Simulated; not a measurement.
The nuclear charge of the einsteinium ion Es2+ is varied continuously with 97 electrons held in [Rn] 5f11. Calculated with a radial shooting solver on a logarithmic mesh with Libxc functionals: Dirac Kohn-Sham, LDA (Slater exchange, Perdew-Wang correlation), spin-unpolarised, spherical densities, finite nucleus; open shells fill j = l - 1/2 first; Fermi nuclear charge, rms radius 5.85 fm (estimated from 0.836 A^(1/3) + 0.57 fm). By the Hellmann-Feynman theorem dE/dZ = E(electron-nucleus)/Z, the electronic potential at the nucleus (averaged over a nucleus of fixed radius).

Z      E (hartree)  E(electron-nucleus)/Z (hartree)   HOMO  e(HOMO) (eV)  <r> HOMO (bohr)
98.5   -33503.7032                         -893.264  5f7/2       -11.362            1.233
98.75  -33727.5544                         -897.548  5f7/2       -14.674            1.200
99     -33952.4786                         -901.848  5f7/2       -18.173            1.172
99.25  -34178.4800                         -906.165  5f7/2       -21.840            1.146
99.5   -34405.5628                         -910.500  5f7/2       -25.662            1.123
99.75  -34633.7316                         -914.854  5f7/2       -29.629            1.102
100    -34862.9912                         -919.226  5f7/2       -33.733            1.082

The central difference of E at Z = 99 is -901.851 hartree, to compare with the third column; the second derivative is -17.2 hartree.

Run times: 7 timed runs behind this needed 0.21 to 0.28 s of wall time each (median 0.22 s), on one thread (processor not recorded).
